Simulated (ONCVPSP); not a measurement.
# Pseudopotential generation for magnesium (Mg): ONCV, revPBE, scalar-relativistic.

ONCVPSP 4.0.1 input, shortened (lines: element, Z, core and valence counts, functional; n l f; lmax; l rc ep ncon nbas qcut; lloc lpopt rc5 dvloc0; l nproj debl; icmod fcfact rcfact), revPBE, scalar-relativistic:

```
  Mg 12.00    1    3  -102130      upf
    1    0    2.00
    2    0    2.00
    2    1    6.00
    3    0    2.00
    2
    0    0.95    0.00    3    7   11.50
    1    0.95    0.00    3    8   12.90
    2    0.95    0.13    3    6   10.40
    4    5    0.85    4.00
    0    2    1.60
    1    2    1.00
    2    1    1.30
    3    3.75    1.75
```

In the p channel the program set the typed energies aside and used -1.713, 0.250 Ha.

All-electron outer shells of the reference configuration (revPBE, scalar-relativistic, ld1.x):

```json
{"shell": "1s", "level (eV)": "-1260.03", "outermost node (bohr)": "–", "outermost maximum (bohr)": "0.09"}
{"shell": "2s", "level (eV)": "-79.96", "outermost node (bohr)": "0.18", "outermost maximum (bohr)": "0.54"}
{"shell": "2p", "level (eV)": "-46.60", "outermost node (bohr)": "–", "outermost maximum (bohr)": "0.48"}
{"shell": "3s", "level (eV)": "-4.68", "outermost node (bohr)": "0.90", "outermost maximum (bohr)": "2.59"}
```

Results:

```
Cutoffs needed             : 68 Ha and 77 Ha (the cutoffs (Ha) at which the residual kinetic energy of the hardest occupied pseudo-wave falls to 1 and 0.1 mHa per electron)
Ghost test                 : no bound ghost flagged; no localised positive-energy state flagged
Largest excitation error   : -1.2 meV (all-electron minus pseudo) for 2s2 2p6 3s0, out of 4 test configurations
rms error of d²Exc/dni dnj : 1.04 mHa without and 2.45 mHa with the model core
```

Generation and tests took about 3.5 s on one core of a shared server CPU.
